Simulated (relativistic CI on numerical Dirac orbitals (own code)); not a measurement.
Inner-shell lines of Sg LXXXVI

Computed by Dirac-Coulomb-Breit CI, separate exchange-only KLI orbitals for each configuration, a model potential for QED, unscaled Slater integrals (own radial code, finite nucleus).

Configurations in the expansion (outside the closed core 1s2 2p6 3s2 3p6): 2s²3d³, 2s3d³4p. Levels of other configurations are missing.

The table holds the strongest lines. The upper levels have an inner-shell vacancy. Auger decay, open to those above the ionisation limit, is not computed, and radiative decays to configurations outside the model are missing too. Absolute energies can be off by a few tenths of a per cent, so close lines can change order. LS names give the leading component, which can be well under half, for lower levels too. Brackets number the levels in order of energy.

```
   λ (Å)                  Upper               Lower   A (s⁻¹)  gA (s⁻¹)
0.381272    2s3d³4p ²F°5/2 [21]    2s²3d³ ²D3/2 [1]  8.20e+14  4.92e+15
0.381221    2s3d³4p ⁴G°9/2 [30]    2s²3d³ ²G7/2 [5]  5.87e+14  5.87e+15
0.381203   2s3d³4p ²H°11/2 [28]    2s²3d³ ²H9/2 [4]  8.17e+14  9.80e+15
0.381191    2s3d³4p ⁶G°7/2 [24]    2s²3d³ ⁴F5/2 [2]  7.41e+14  5.92e+15
0.381165    2s3d³4p ²F°7/2 [43]    2s²3d³ ²D5/2 [7]  8.09e+14  6.47e+15
0.381098    2s3d³4p ²G°9/2 [32]    2s²3d³ ²H9/2 [4]  5.41e+14  5.41e+15
0.381075   2s3d³4p ²I°13/2 [55]  2s²3d³ ²H11/2 [11]  8.17e+14  1.14e+16
0.381074   2s3d³4p ⁴G°11/2 [49]    2s²3d³ ⁴F9/2 [9]  7.81e+14  9.37e+15
 0.38106    2s3d³4p ⁶G°9/2 [47]    2s²3d³ ⁴F7/2 [8]  6.88e+14  6.88e+15
0.381007   2s3d³4p ⁴G°11/2 [59]  2s²3d³ ²H11/2 [11]  4.22e+14  5.06e+15
   0.381    2s3d³4p ²G°9/2 [72]   2s²3d³ ²F7/2 [14]  7.12e+14  7.12e+15
0.380898  2s3d³4p ⁴H°11/2 [100]   2s²3d³ ²G9/2 [17]  6.73e+14  8.08e+15
0.380826   2s3d³4p ²F°7/2 [132]   2s²3d³ ²D5/2 [19]  8.17e+14  6.53e+15
0.380791   2s3d³4p ²D°5/2 [128]   2s²3d³ ²P3/2 [18]  8.21e+14  4.93e+15
0.380701    2s3d³4p ²G°9/2 [79]  2s²3d³ ²H11/2 [11]  7.51e+14  7.51e+15
0.380552   2s3d³4p ²F°7/2 [126]   2s²3d³ ²G9/2 [17]  8.24e+14  6.59e+15
0.371707  2s3d³4p ²H°11/2 [115]    2s²3d³ ²H9/2 [4]  4.38e+14  5.25e+15
0.371552  2s3d³4p ⁴G°11/2 [168]    2s²3d³ ⁴F9/2 [9]  4.37e+14  5.24e+15
0.371519  2s3d³4p ²I°13/2 [184]  2s²3d³ ²H11/2 [11]  4.88e+14  6.84e+15
0.371379  2s3d³4p ⁴G°11/2 [214]   2s²3d³ ²G9/2 [17]  4.82e+14  5.78e+15
```

Run time: the run behind this took 0.44 s of wall time on one thread (processor not recorded).
